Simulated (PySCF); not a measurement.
Ligands exchanged one at a time, Si OCH3-I. Gas-phase values, no solvent. One relaxed conformer stands for each flexible species; it need not be the lowest. Strings in code marks are SMILES.

Calculation: PBE-D3(BJ)/def2-TZVP // PBE0-D3(BJ)/def2-SVP run with PySCF 2.14.0. Excitations are Tamm–Dancoff values on a coarser integration grid. The basis has no diffuse functions, so Rydberg states are missing or too high.

```csv
species,HOMO–LUMO gap (eV),T1 excitation (TDA) (eV),S1 oscillator strength,S1 excitation (TDA) (eV)
1 of 4 OCH3 replaced by I (`CO[Si](I)(OC)OC`),5.72,5.50,?,5.93
"2 of 4 OCH3 replaced by I (`CO[Si](I)(I)OC` (C–O–Si–I torsion 180°, I–Si–O–C torsion -62°))",4.47,4.28,?,4.68
3 of 4 OCH3 replaced by I (`CO[Si](I)(I)I` (C–O–Si–I torsion 60°)),3.66,3.53,0.000,?
4 of 4 OCH3 replaced by I (`I[Si](I)(I)I`),3.18,–,0.000,3.29
```

### Question
Fill in the missing entries.

### Answer

- 1 of 4 OCH3 replaced by I (`CO[Si](I)(OC)OC`), S1 oscillator strength: 0.018
- 2 of 4 OCH3 replaced by I (`CO[Si](I)(I)OC` (C–O–Si–I torsion 180°, I–Si–O–C torsion -62°)), S1 oscillator strength: 0.018
- 3 of 4 OCH3 replaced by I (`CO[Si](I)(I)I` (C–O–Si–I torsion 60°)), S1 excitation (TDA) (eV): 3.80
